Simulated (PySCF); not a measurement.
Bonds: Zn1-C2, Zn1-C6, Zn1-N10, Zn1-N14, N10-C11, N10-C12, C12-C13, C13-N14, N14-C15. C2 carries H3, H4, H5; C6 carries H7, H8, H9; C11 carries H16, H17, H18; C12 carries H19; C13 carries H20; C15 carries H21, H22, H23.

Calculated, not measured (PySCF 2.14): structure optimised with PBE0-D3(BJ)/def2-SVP, shielding tensors at B3LYP/pcSseg-1 (pcSseg-2 on Zn) (GIAO). One conformer, gas phase, non-relativistic Hamiltonian, averaged over atoms made equivalent by symmetry, fast rotation or ring inversion.

Chemical shifts δ = σref − σ; 13C (σ = 179.24 ppm) and 1H (σ = 31.38 ppm) vs TMS; 15N (σ = 263.54 ppm) against NH3, all at this level.

| atoms | nucleus | count | δ (ppm) |
| --- | --- | --- | --- |
| C12/C13 | 13C | 2 | 157.1 |
| H3/H4/H5/H7/H8/H9 | 1H | 6 | -0.96 |
| H19/H20 | 1H | 2 | 7.77 |
| C2/C6 | 13C | 2 | -12.0 |
| H16/H17/H18/H21/H22/H23 | 1H | 6 | 3.84 |
| C11/C15 | 13C | 2 | ? |
| N10/N14 | 15N | 2 | ? |

Question: Complete the table.

Answer: 
- C11/C15: 49.0 ppm, carbon bonded to N, 3 H
- N10/N14: 411.7 ppm, nitrogen bonded to 2 C, Zn

Shifts are as computed, not scaled to solution data. Of 1328 compounds with measured shifts, 309 miss one by over three times the rms of a fit or turn the order of signals round; such compounds aren't used in these exercises. Signals without a measured value on file couldn't be tested in this way. Experimental scales use liquid or dissolved standards, which lie at an offset from isolated NH3 (liquid NH3: subtract about 20 ppm). Unscaled 15N shifts of sp2 nitrogen often come out too high even then, by a few to some tens of ppm.

The B3LYP/pcSseg-1 Zn:pcSseg-2 NMR shielding run behind this (23 atoms in its input) took 40 s of wall time on 2 threads of Intel Xeon at 2.6 GHz, with a peak memory of 2.2 GiB. The host was shared, so the time is rough.
